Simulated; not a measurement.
Reaction (redistribution): `O=C[SiH2]CS` + `[SiH3][SiH2]Cl` → `[SiH3][SiH2]CS` + `O=C[SiH2]Cl`

Isolated molecules relaxed with PBE0-D4/def2-TZVP; ΔE leaves out vibrations. CCSD(T)/CBS is the MP2 limit (def2-TZVPP, def2-QZVPP) plus CCSD(T) − MP2 in def2-TZVPP, frozen cores. DFT in def2-TZVPP. Each species was taken in one conformer, which may not be the lowest.

```
             level  ΔE (kJ/mol)
            PBE-D4          4.5
           ωB97M-V          5.7
            B2PLYP          3.5
              PBE0          3.2
     HF/def2-TZVPP          3.2
    MP2/def2-TZVPP          3.9
CCSD(T)/def2-TZVPP          3.8
     MP2/CBS(def2)          4.6
```

(1) What does CCSD(T)/CBS give? (An estimate is asked.)

Largest T1 diagnostic among the species: 0.014.

Answers

(1) The calculation gave: +4.5 kJ/mol. The listed levels differ from it by 0.0, 1.2, -1.0, -1.3, -1.3, -0.6, -0.7, 0.1 kJ/mol.

The D4 term adds +3.1 kJ/mol with B3LYP and +1.6 kJ/mol with PBE0; it sums over pairs of atoms, weighted by their polarisabilities, and B3LYP, whose exchange is more repulsive, gets the larger term.

B3LYP here is the variant with VWN-RPA as its local correlation; programs differ in this.

CCSD(T)/CBS has its own doubt, a few kJ/mol and more with outer-core shells, so smaller differences from it don't rank the levels.

Wall-clock times of runs on species here (7 to 12 atoms): PBE-D4/def2-TZVPP single point (4 runs), 1.5 to 2.6 s each on 2 to 4 threads; PBE0-D4/def2-TZVP vibrational analysis (2 runs), 69 to 84 s each on 2 threads. They ran on Arm Neoverse V2 or Intel Xeon Platinum 8581C (where recorded). Some hosts were shared with other jobs. The program was a development build.
